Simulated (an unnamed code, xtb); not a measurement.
One start, two levels: Ge3Se, start arrangement: rhombus, atoms in the order Ge-Se-Ge-Ge.

```xyz
4

Ge    -1.1164     0.2026     0.3079
Se    -0.1080     1.5049    -1.3813
Ge     1.1164    -0.2026    -0.3079
Ge     0.1080    -1.5049     1.3813
```
Charge 0, spin multiplicity 1.

With GFN2-xTB in xtb 6.7.1 the first stationary point (minimum) lies 5.11 kcal/mol below the start; the network of the start is kept, and the end is planar, 5 bonds (1 Ge with 2 neighbours, 2 Ge with 3 neighbours, 1 Se with 2 neighbours); point group C2v.

Task: What does PBE0-D3(BJ)/def2-TZVP, restricted in the unnamed code give from the same start?

Result: The same connectivity: the first stationary point (minimum) lies 4.86 kcal/mol below the start; the network of the start is kept, and the end is planar, 5 bonds (1 Ge with 2 neighbours, 2 Ge with 3 neighbours, 1 Se with 2 neighbours); point group C2v.
Distances (Å): Ge1–Se2 2.375, Ge1–Ge3 2.551, Ge1–Ge4 2.414, Se2–Ge3 2.375, Ge3–Ge4 2.414; angles (°): Se2–Ge1–Ge3 57.5, Se2–Ge1–Ge4 115.6, Ge3–Ge1–Ge4 58.1, Ge1–Se2–Ge3 64.9, Ge1–Ge3–Se2 57.5, Ge1–Ge3–Ge4 58.1, Se2–Ge3–Ge4 115.6, Ge1–Ge4–Ge3 63.8. The multiplicity was held at 1; other spin states were not compared, and one may lie lower.
PBE0-D3(BJ): Another start of this set ends 6.76 kcal/mol lower at this level ([Ge]1=[Ge]2[Ge]=[Se@@]12; Cs). Bonds are judged by distance (1.2 times the sum of covalent radii, 1.32 for bridging hydrogen, 1.5 where pieces are held stiffly; atoms across a flat four-ring of two O, N, S or halogen bridges, and doubly bridged s-block atoms, are not joined).
